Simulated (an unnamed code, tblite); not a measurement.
Forces on GeH2MeEt (C₃H₁₀Ge) at its PBE-D4/def2-SVP geometry. The state is a singlet with charge 0.

The xTB rows come from tblite. Another isomer (singlet) lies 0.41 eV lower at PBE0-D4/def2-TZVP; other spin states weren't run for this one.

GFN1-xTB (tblite), largest force 0.92 eV/Å:

```xyz
14
positions Å, forces eV/Å
C    -2.124   -0.991    0.515   -0.050    0.011    0.010
C     0.961   -0.301   -0.249   -0.220   -0.236    0.055
C     2.036    0.760   -0.500    0.535    0.339   -0.130
Ge   -0.810    0.447    0.217   -0.124    0.734    0.045
H    -0.679    1.319    1.502   -0.149   -0.403   -0.812
H    -1.296    1.374   -0.938    0.252   -0.437    0.767
H    -3.115   -0.569    0.772    0.372   -0.299   -0.098
H    -1.795   -1.647    1.345   -0.202    0.222   -0.361
H    -2.232   -1.608   -0.398   -0.004    0.205    0.424
H     0.822   -0.946   -1.143    0.205    0.220    0.299
H     1.259   -0.980    0.579    0.040    0.232   -0.354
H     3.015    0.305   -0.757   -0.547    0.123    0.141
H     1.759    1.435   -1.338    0.047   -0.364    0.405
H     2.198    1.401    0.392   -0.155   -0.348   -0.391
```

GFN2-xTB (tblite), largest force 0.68 eV/Å:

```
C -0.393 -0.348 0.088
C 0.178 -0.353 -0.049
C 0.438 0.276 -0.106
Ge -0.094 0.598 0.035
H -0.108 -0.255 -0.538
H 0.159 -0.278 0.513
H 0.559 -0.324 -0.145
H -0.238 0.356 -0.498
H 0.029 0.332 0.567
H 0.220 0.366 0.406
H 0.004 0.382 -0.450
H -0.588 0.160 0.152
H 0.038 -0.465 0.493
H -0.206 -0.446 -0.467
```

PBE-D4/def2-TZVP (unnamed code), largest force 0.33 eV/Å:

```
C -0.214 -0.229 0.046
C 0.058 -0.324 -0.017
C 0.199 0.211 -0.047
Ge 0.013 0.050 -0.005
H -0.007 -0.027 -0.041
H 0.014 -0.027 0.038
H 0.275 -0.116 -0.070
H -0.090 0.181 -0.228
H 0.031 0.171 0.253
H 0.048 0.186 0.227
H -0.064 0.195 -0.217
H -0.259 0.100 0.068
H 0.055 -0.190 0.222
H -0.058 -0.181 -0.228
```

Wall-clock times with 14 atoms in the input: PBE-D4/def2-TZVP single point in the unnamed code, 2.4 s on 4 threads, on Arm Neoverse V1. The times give a sense of scale. The hosts were shared, so the times are rough. The unnamed code was a development build.
